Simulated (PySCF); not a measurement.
Spinor energies of No⁸¹⁺ (nobelium, charge +81)

Start: [Ar] 3d3; 3d3/2 filled at m_j = -1/2, +1/2, +3/2. Calculated with PySCF 2.14 in an even-tempered Gaussian basis (14 s from 34 bohr⁻², ratio 2.8; 13 p from 44 bohr⁻², ratio 2.8; 8 d from 44 bohr⁻², ratio 2.8; 3 f from 140 bohr⁻², ratio 3): generalised Hartree-Fock with the X2C-1e Hamiltonian and a Gaussian nucleus; one run each with spin-orbit coupling (SO) switched off, then screened by Boettger's factors.

```
spinor shell  electrons  ε, spin-free (eV)  ε, screened SO (eV)  weight of nominal j (screened SO)  rms radius, screened SO (bohr)
       1s1/2          2          -157394.6            -157228.5                              1.000                          0.0129
       2s1/2          2           -36401.1             -36341.6                              1.000                          0.0522
       2p1/2          2           -30497.8             -35445.3                              1.000                          0.0432
       2p3/2          4           -30497.8             -28872.7                              1.000                          0.0539
       3s1/2          2           -13970.7             -13951.8                              1.000                           0.130
       3p1/2          2           -12288.1             -13602.5                              1.000                           0.122
       3p3/2          4           -12288.1             -11837.6                              1.000                           0.142
       3d3/2          3           -11243.9             -11424.7                              1.000                           0.119
```

```json
{"quantity": "E (hartree)", "spin-free": "-28462.10752", "screened SO": "-28653.39824"}
{"quantity": "M_J", "spin-free": "3/2", "screened SO": "3/2"}
{"quantity": "⟨J²⟩", "spin-free": "6.750", "screened SO": "3.751"}
{"quantity": "⟨L²⟩", "spin-free": "12.000", "screened SO": "7.581"}
{"quantity": "⟨S²⟩", "spin-free": "3.750", "screened SO": "2.238"}
```

Each row is a mean over spinors that exchange with the open shell spreads, by up to 40.535 eV (3p1/2).

Breit and QED terms are absent; they matter most for the inner s and p1/2 levels.

Densities and radii are taken from the X2C orbitals without a picture-change correction, which distorts them close to the nucleus.

Without spin-orbit coupling the j labels of p, d and f shells carry no meaning; the spin-free column gives the mean over the occupied spinors of each nl shell, and its ⟨J²⟩ belongs to a mixture of degenerate components.

Time and hardware: of two timed runs behind this, the shorter took 6.1 s of wall time and the longer 13 s, on one thread of Arm Neoverse V1. The hosts were shared, so the times are rough. Work shared with other runs, such as the integrals, isn't counted.
